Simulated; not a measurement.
Task: These are the eigenvalues of the occupied orbitals of an atom or ion with whole-number occupations (hartree). Method: Dirac Kohn-Sham, relativistic LDA (MacDonald-Vosko exchange, VWN5 correlation), spin-unpolarised, spherical densities, finite nucleus; Fermi nuclear charge, rms radius of each element as measured or else 0.836 A^(1/3) + 0.57 fm; computed with a radial shooting solver on a logarithmic mesh with Libxc functionals.

| orbital | eigenvalue |
|---|---|
| 1s1/2 | -4929.487 |
| 2s1/2 | -948.2499 |
| 2p1/2 | -918.0135 |
| 2p3/2 | -727.7648 |
| 3s1/2 | -247.9970 |
| 3p1/2 | -233.9045 |
| 3p3/2 | -189.2783 |
| 3d3/2 | -166.9964 |
| 3d5/2 | -158.2259 |
| 4s1/2 | -69.04083 |
| 4p1/2 | -62.50074 |
| 4p3/2 | -50.47387 |
| 4d3/2 | -40.08138 |
| 4d5/2 | -37.90764 |
| 4f5/2 | -24.14505 |
| 4f7/2 | -23.54613 |
| 5s1/2 | -19.48837 |
| 5p1/2 | -16.80330 |
| 5p3/2 | -13.70221 |
| 5d3/2 | -9.73589 |
| 5d5/2 | -9.26382 |
| 6s1/2 | -6.52636 |
| 6p1/2 | -5.62288 |
| 5f5/2 | -4.82890 |
| 5f7/2 | -4.74989 |

Which element is it, and in what charge state? The configuration may be excited. Open shells, if any, fill j = l - 1/2 first.

Result: Z = 98, californium, charge +9: Cf9+ in [Hg] 5f7 6p2. The list shows which subshells hold electrons but not how many an open one holds; the 1s level, -4929.5 hartree, gives Z - s = 99.3 by -(Z - s)^2/2, which with screening and relativity narrows Z to a few neighbours, and the depths of the outer levels then fix element, charge and occupations together.

Cost: the calculation behind this took 0.19 s of wall time on one thread (processor not recorded).
